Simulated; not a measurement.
All-electron atom: Cn I in [Rn] 5f14 6d9.75 7s2 7p0.25 (fractional occupations, a model configuration).

Calculated with a radial shooting solver on a logarithmic mesh with Libxc functionals: Dirac Kohn-Sham, Wu-Cohen GGA, spin-unpolarised, spherical densities, point nucleus; open shells fill j = l - 1/2 first.

Energy parts (hartree):
| part | energy |
|---|---|
| total | -47521.4550 |
| kinetic | 69623.5601 |
| electron-nucleus | -133358.4170 |
| Hartree | 16916.9833 |
| exchange-correlation | -703.5814 |

Orbitals (lengths in bohr, moments of r in powers of bohr; r(max) is where P^2 peaks; r(90%) holds 90 % of the orbital's charge):
orbital  occ.  eigenvalue (hartree)  r(90%)    r(max)
1s1/2       2             -7090.698  0.0186  0.005188
2s1/2       2             -1440.965  0.0647   0.03436
2p1/2       2             -1395.072  0.0548   0.02249
2p3/2       4             -994.1913  0.0728   0.03458
3s1/2       2             -385.4042   0.158   0.09920
3p1/2       2             -365.2177   0.151   0.09052
3p3/2       4             -268.2574   0.184    0.1139
3d3/2       4             -240.1885   0.163   0.08611
3d5/2       6             -223.7480   0.171   0.09180
4s1/2       2             -109.8042   0.328    0.2201
4p1/2       2             -100.3587   0.326    0.2150
4p3/2       4             -72.75376   0.387    0.2578
4d3/2       4             -59.11764   0.383    0.2438
4d5/2       6             -54.69521   0.399    0.2548
4f5/2       6             -36.79773   0.381    0.2082
4f7/2       8             -35.49775   0.388    0.2128
5s1/2       2             -28.32311   0.636    0.4387
5p1/2       2             -24.19751   0.653    0.4439
5p3/2       4             -16.30234   0.774    0.5246
5d3/2       4             -10.59770   0.834    0.5422
5d5/2       6              -9.48981   0.870    0.5648
5f5/2       6              -2.77858    1.06    0.6084
5f7/2       8              -2.54671    1.09    0.6209
6s1/2       2              -5.03358    1.30    0.8707
6p1/2       2              -3.57629    1.41    0.9173
6p3/2       4              -1.95006    1.76     1.114
6d3/2       4              -0.39239    2.52     1.345
6d5/2    5.75              -0.27454    2.79     1.434
7s1/2       2              -0.36496    3.55     2.056
7p1/2    0.25              -0.10884    5.06     2.521

The highest occupied level is 7p1/2 at -2.962 eV. The density falls to 0.001 e/bohr^3 at r = 4.33 bohr. Summed over all electrons, <r^2> = 79.67 bohr^2, which gives a Langevin (diamagnetic) susceptibility term of -63.1 x 10^-6 cm^3/mol.

Timing: the run behind this took 0.33 s on one thread (processor not recorded).
